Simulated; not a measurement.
`C=[C]([GaH2])[GaH][F]` + HI → `[F][GaH][I]` + `C=[CH][GaH2]`  (ligand exchange at a Ga–C bond)

Gas-phase electronic energies from the program, PBE0-D4/def2-TZVP geometries. CCSD(T)/CBS adds triple-zeta CCSD(T) − MP2 to the extrapolated MP2 energy (def2 sets, frozen cores). Functionals use def2-TZVPP. B3LYP here is the variant with VWN-RPA as its local correlation; programs differ in this. Elements past krypton have def2 core potentials. For Ga, I outer-core shells are correlated without core-valence functions, which leaves a few kJ/mol of doubt a bond. Scalar relativity is left out up to krypton. Each species was taken in one conformer, which may not be the lowest.

(1) Is it downhill or uphill in electronic energy at CCSD(T)/CBS, and by how much? (Estimate.)

(2) What do these levels give: BHLYP-D4, ωB97X-V, B2PLYP, B3LYP, r2SCAN0, CAM-B3LYP, CCSD/def2-SVP, MP2/def2-TZVPP, MP2/def2-QZVPP, SCS-MP2/def2-QZVPP, MP2/CBS(def2), CCSD/CBS(def2)? (Best estimate.)

Largest T1 diagnostic among the species: 0.014.

## Answers

(1) Computed: Downhill: ΔE = -1.27 eV.

(2) Computed: BHLYP-D4 -1.37, ωB97X-V -1.31, B2PLYP -1.34, B3LYP -1.36, r2SCAN0 -1.39, CAM-B3LYP -1.32, CCSD/def2-SVP -1.32, MP2/def2-TZVPP -1.29, MP2/def2-QZVPP -1.30, SCS-MP2/def2-QZVPP -1.31, MP2/CBS(def2) -1.31, CCSD/CBS(def2) -1.30 eV.

From r2SCAN to r2SCAN0 (25 % exact exchange), in def2-TZVPP and without D4, ΔE moves by −0.04 eV. In def2-TZVPP, CCSD(T) changes the Hartree–Fock value by +0.28 eV (the triples alone add +0.03 eV) and MP2 changes it by +0.24 eV.

Wall times of runs on species here (2 to 10 atoms): PBE0-D4/def2-TZVPP single point (4 runs), 0.35 to 6.5 s each on 2 to 4 threads; PBE0-D4/def2-TZVP vibrational analysis (4 runs), 3.6 to 59 s each on 2 to 4 threads, plus one NVIDIA H100 GPU for one of the runs. They ran on AMD EPYC 7R13 or Arm Neoverse V2 (where recorded). Some hosts and some GPUs were shared, so the times are rough. The program was a development build.
